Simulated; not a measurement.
Values are calculated unless marked as measured or tabulated.
Species: Te+. Configuration: [Kr] 4d10 5s1 5p3 6p1 (not the ground configuration).

Code: a radial shooting solver on a logarithmic mesh with Libxc functionals. Model: Dirac Kohn-Sham, BLYP, spin-unpolarised, spherical densities, point nucleus; open shells fill j = l - 1/2 first.

Energy parts (eV):
total: -184938.124
kinetic: 195602.027
electron-nucleus: -448498.202
Hartree: 72752.806
exchange-correlation: -4794.755

Orbitals (lengths in bohr, moments of r in powers of bohr; r(90%) holds 90 % of the orbital's charge):
| orbital | occ. | eigenvalue (eV) | r(90%) | <r^4> |
|---|---|---|---|---|
| 1s1/2 | 2 | -31627.11 | 0.0500 | 2.871e-06 |
| 2s1/2 | 2 | -4861.454 | 0.185 | 0.0004914 |
| 2p1/2 | 2 | -4556.083 | 0.165 | 0.0003147 |
| 2p3/2 | 4 | -4281.457 | 0.173 | 0.0003751 |
| 3s1/2 | 2 | -979.5033 | 0.474 | 0.02144 |
| 3p1/2 | 2 | -853.9530 | 0.470 | 0.02055 |
| 3p3/2 | 4 | -802.7806 | 0.486 | 0.02355 |
| 3d3/2 | 4 | -581.2227 | 0.464 | 0.01948 |
| 3d5/2 | 6 | -570.5203 | 0.469 | 0.02033 |
| 4s1/2 | 2 | -179.3332 | 1.10 | 0.6448 |
| 4p1/2 | 2 | -136.1693 | 1.17 | 0.8201 |
| 4p3/2 | 4 | -126.4131 | 1.22 | 0.9448 |
| 4d3/2 | 4 | -57.5198 | 1.47 | 2.033 |
| 4d5/2 | 6 | -56.0398 | 1.49 | 2.139 |
| 5s1/2 | 1 | -28.2433 | 2.86 | 28.69 |
| 5p1/2 | 2 | -18.5518 | 3.37 | 55.51 |
| 5p3/2 | 1 | -17.4733 | 3.50 | 64.28 |
| 6p1/2 | 1 | -4.9081 | 8.52 | 2264 |
| 6p3/2 | 0 | -4.7402 | 8.74 | 2510 |

The highest occupied level is 6p1/2 at -4.908 eV. Summed over all electrons, <r^2> = 81.45 bohr^2, which gives a Langevin (diamagnetic) susceptibility term of -64.5 x 10^-6 cm^3/mol. The density falls to 0.001 e/bohr^3 at r = 4.63 bohr.

Run time: the run behind this took 0.16 s of wall time on one thread (processor not recorded).
